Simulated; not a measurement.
Results of a calculation; reference values are marked as such.
Problem. The mean radii <r> (bohr) of the occupied orbitals of an atom or ion are listed with their occupations. Code: a radial shooting solver on a logarithmic mesh with Libxc functionals. Model: scalar-relativistic Kohn-Sham, LDA (Slater exchange, Perdew-Zunger correlation), spin-polarised, spherical densities, finite nucleus; Fermi nuclear charge, rms radius of each element as measured or else 0.836 A^(1/3) + 0.57 fm.

| orbital | occ. | <r> |
|---|---|---|
| 1s up | 1 | 0.01052 |
| 1s down | 1 | 0.01052 |
| 2s up | 1 | 0.04411 |
| 2s down | 1 | 0.04411 |
| 2p up | 3 | 0.04359 |
| 2p down | 3 | 0.04359 |
| 3s up | 1 | 0.1147 |
| 3s down | 1 | 0.1147 |
| 3p up | 3 | 0.1232 |
| 3p down | 3 | 0.1232 |
| 3d up | 5 | 0.1133 |
| 3d down | 5 | 0.1133 |
| 4s up | 1 | 0.2451 |
| 4s down | 1 | 0.2451 |
| 4p up | 3 | 0.2722 |
| 4p down | 3 | 0.2722 |
| 4d up | 5 | 0.2809 |
| 4d down | 5 | 0.2809 |
| 4f up | 7 | 0.2680 |
| 4f down | 7 | 0.2680 |
| 5s up | 1 | 0.4871 |
| 5s down | 1 | 0.4871 |
| 5p up | 3 | 0.5600 |
| 5p down | 3 | 0.5599 |
| 5d up | 5 | 0.6370 |
| 5d down | 5 | 0.6367 |
| 6s up | 1 | 1.026 |
| 6s down | 1 | 1.023 |
| 6p up | 3 | 1.297 |
| 6p down | 3 | 1.290 |
| 5f up | 7 | 0.8036 |
| 5f down | 7 | 0.7999 |
| 7s up | 1 | 2.738 |
| 7s down | 1 | 2.846 |
| 6d up | 5 | 2.062 |
| 6d down | 1 | 2.138 |

Name the element and its charge. Open shells, if any, are filled with parallel spins first.

Solution. Z = 108, hassium, charge 0: Hs in [Rn] 5f14 6d6 7s2. The 1s radius gives Z: for a bare nucleus <r> = (2 gamma + 1)/(2Z) with gamma = sqrt(1 - (Z/c)^2), 0.01033 bohr for Z = 108, and screening makes it slightly larger (0.01052 here). The occupations add up to 108, and the charge is Z minus that.

Time and hardware: the calculation behind this took 0.39 s on one thread (processor not recorded).
